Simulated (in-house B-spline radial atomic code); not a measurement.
A run on the technetium ion Tc⁺ (an excited or competing configuration) that did not converge. Method: scalar-relativistic (X2C) wB97X, spin-polarised, spherical fractional occupations, exact exchange averaged over the configuration, Fermi nucleus of rms radius 4.41117 fm; computed with an all-electron radial atomic-structure program (B-spline basis).

Command:
```bash
python run_scf.py task.json out
```
Settings (nuclear radius in fm, mass in u):
```
Z                43
configuration    [Kr] 4d6
hamiltonian      x2c
method           wb97x
spin_polarised   True
nucleus          fermi
rms_radius       4.41117
atomic_mass      96.90636
speed_of_light   137.035999084
exact_exchange   averaged over the configuration
```

First and last ten iterations of the last attempt (damped for 15 steps, keeping 80 % of the old Fock matrix, then DIIS):
```
 iter        energy (Eh)    residual
    1       -4279.388467    4.46e-01
    2       -4282.021719    2.75e-01
    3       -4283.597209    1.85e-01
    4       -4284.403438    1.29e-01
    5       -4284.804496    9.01e-02
    6       -4284.998554    6.20e-02
    7       -4285.090333    4.54e-02
    8       -4285.133161    3.27e-02
    9       -4285.153143    2.33e-02
   10       -4285.162609    1.71e-02
  111       -4285.172724    6.43e-07
  112       -4285.172724    7.67e-07
  113       -4285.172724    6.15e-07
  114       -4285.172724    5.72e-07
  115       -4285.172724    8.00e-07
  116       -4285.172724    8.18e-07
  117       -4285.172724    7.94e-07
  118       -4285.172724    1.16e-06
  119       -4285.172724    1.03e-06
  120       -4285.172724    1.17e-06
 not converged after 120 iterations
```

The smallest residual met was 4.8e-07; the threshold is about 4e-07. Over the last five steps the energy moves by less than 1e-08 hartree, but the orbitals didn't meet the threshold. Run time, properties included: 26 s on 1 thread of Arm Neoverse V2 (shared host).
